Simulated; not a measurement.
Values are calculated unless marked as measured or tabulated.
Problem. The mean radii <r> (bohr) of the occupied orbitals of an atom or ion are listed with their occupations. Level of theory: Dirac Kohn-Sham, PBE, spin-unpolarised, spherical densities, finite nucleus; Fermi nuclear charge, rms radius of each element as measured or else 0.836 A^(1/3) + 0.57 fm (a radial shooting solver on a logarithmic mesh with Libxc functionals).

| orbital | occ. | <r> |
|---|---|---|
| 1s1/2 | 2 | 0.01162 |
| 2s1/2 | 2 | 0.04782 |
| 2p1/2 | 2 | 0.03802 |
| 2p3/2 | 4 | 0.04970 |
| 3s1/2 | 2 | 0.1250 |
| 3p1/2 | 2 | 0.1165 |
| 3p3/2 | 4 | 0.1372 |
| 3d3/2 | 4 | 0.1175 |
| 3d5/2 | 6 | 0.1234 |
| 4s1/2 | 2 | 0.2659 |
| 4p1/2 | 2 | 0.2619 |
| 4p3/2 | 4 | 0.2983 |
| 4d3/2 | 4 | 0.2893 |
| 4d5/2 | 6 | 0.2992 |
| 4f5/2 | 6 | 0.2763 |
| 4f7/2 | 7 | 0.2808 |

Name the element and its charge. Open shells, if any, fill j = l - 1/2 first.

Solution. Z = 102, nobelium, charge +43: No43+ in [Kr] 4d10 4f13. The 1s radius gives Z: for a bare nucleus <r> = (2 gamma + 1)/(2Z) with gamma = sqrt(1 - (Z/c)^2), 0.01145 bohr for Z = 102, and screening makes it slightly larger (0.01162 here). The occupations add up to 59, and the charge is Z minus that.

Time and hardware: the run behind this needed 0.16 s of wall time on one thread (processor not recorded).
